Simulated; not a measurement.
Trial structure: SiH(OH), start shape: bent 120.

```xyz
4

Si     0.6428     0.0000    -0.4608
H      1.8327     0.0000     0.2262
O     -0.8404     0.0000     0.3955
H     -1.6350     0.0000    -0.1609
```
Charge 0, spin multiplicity 1.

Q: Does this structure survive relaxation with frozen-core CCSD(T)/def2-TZVP, restricted, and what comes out?

A: After 7 energy evaluations the energy has fallen by 77.1 kJ/mol and the intended bonds are there, in a shape that is bent, 95°. The end point (Cs): minimum.

Final distances Si1–H2 1.522 Å, Si1–O3 1.663 Å; angles at Si1 95°.

The log notes that the restricted HF determinant, a minimum among restricted ones, is lowered by spin polarisation, as is common in HF with low-lying triplets, stretched bonds or diradicals. Bonds are judged by distance (1.2 times the sum of covalent radii, 1.32 for bridging hydrogen, 1.5 where pieces are held stiffly; atoms across a flat four-ring of two O, N, S or halogen bridges, and doubly bridged s-block atoms, are not joined).
